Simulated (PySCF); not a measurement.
Isomers of C6H9FO2, one GFN2-xTB conformer each. Single-point energies are computed at PBE0/pcSseg-1 (PySCF, gas phase, no added dispersion term), electronic only.

```csv
SMILES,GFN2-xTB relative energy (kJ/mol)
O=CC1(F)CCOCC1,0.0
CC/C=C(/OC)C(=O)F,37.3
CO[C@@H]1C[C@@H]2O[C@]2(F)C1,11.9
COC(C(=O)F)=C(C)C,25.0
C=C[C@@]1(F)COCCO1,40.7
```

Conformers: `[O:1]=[CH:2][C:3]1([F:4])[CH2:5][CH2:6][O:7][CH2:8][CH2:9]1` with O1–C2–C3–F4 180°, C2–C3–C5–C6 75°, C3–C5–C6–O7 56°, C5–C6–O7–C8 -62°, C6–O7–C8–C9 63°; `[CH3:1][CH2:2]/[CH:3]=[C:4](/[O:5][CH3:6])[C:7](=[O:8])[F:9]` with C1–C2–C3–C4 99°, C3–C4–O5–C6 0°, C3–C4–C7–O8 -6°; `[CH3:1][O:2][C@@H:3]1[CH2:4][C@@H:5]2[O:6][C@:7]2([F:8])[CH2:9]1` with C1–O2–C3–C4 -165°, O2–C3–C4–C5 -105°, C3–C4–C5–O6 53°, C4–C5–O6–C7 -97°, C5–O6–C7–F8 -114°; `[CH3:1][O:2][C:3]([C:4](=[O:5])[F:6])=[C:7]([CH3:8])[CH3:9]` with C1–O2–C3–C4 70°, O2–C3–C4–O5 -177°; `[CH2:1]=[CH:2][C@@:3]1([F:4])[CH2:5][O:6][CH2:7][CH2:8][O:9]1` with C1–C2–C3–F4 -21°, C2–C3–C5–O6 171°, C3–C5–O6–C7 -54°, C5–O6–C7–C8 59°, O6–C7–C8–O9 -59°.

Question: What does PBE0/pcSseg-1 give for the same structures?

Answer: 
```csv
SMILES,PBE0/pcSseg-1 E (Eh),PBE0/pcSseg-1 (kJ/mol),GFN2-xTB (kJ/mol),point group
COC(C(=O)F)=C(C)C,-483.74569,0.0,25.0,C1
O=CC1(F)CCOCC1,-483.74514,1.4,0.0,Cs
CC/C=C(/OC)C(=O)F,-483.74093,12.5,37.3,C1
C=C[C@@]1(F)COCCO1,-483.72002,67.4,40.7,C1
CO[C@@H]1C[C@@H]2O[C@]2(F)C1,-483.71401,83.2,11.9,C1
```

GFN2-xTB puts O=CC1(F)CCOCC1 lowest instead; measured from each level's own lowest isomer, the values differ by up to 71.3 kJ/mol (CO[C@@H]1C[C@@H]2O[C@]2(F)C1: 11.9 against 83.2). As drawn, the lowest has a C=O bond and a C=C bond outside aromatic rings, which the highest lacks; the highest has a three-membered ring, which the lowest lacks. Neighbours about 10 kJ/mol apart or less (COC(C(=O)F)=C(C)C and O=CC1(F)CCOCC1) can change places with a better method, another conformer or zero-point energy.

Question: Which frontier levels, dipoles and rotational constants go with these structures?

Answer: 
```tsv
SMILES	HOMO (eV, PBE0/pcSseg-1)	LUMO (eV)	dipole (D)	A, B, C (MHz)
COC(C(=O)F)=C(C)C	-7.32	-1.60	3.60	1980, 1555, 928.4
O=CC1(F)CCOCC1	-7.51	-1.25	0.76	2233, 1508, 1354
CC/C=C(/OC)C(=O)F	-7.15	-1.60	4.38	1901, 1334, 836.9
C=C[C@@]1(F)COCCO1	-7.26	-0.17	1.66	3299, 1268, 1156
CO[C@@H]1C[C@@H]2O[C@]2(F)C1	-7.56	1.25	3.24	3302, 1167, 1033
```

Timing: 5 timed runs behind this (PBE0/pcSseg-1 NMR shielding; inputs of 18 atoms) needed 33 s to 2.1 min of wall time each (median 34 s), on one thread (processor not recorded).
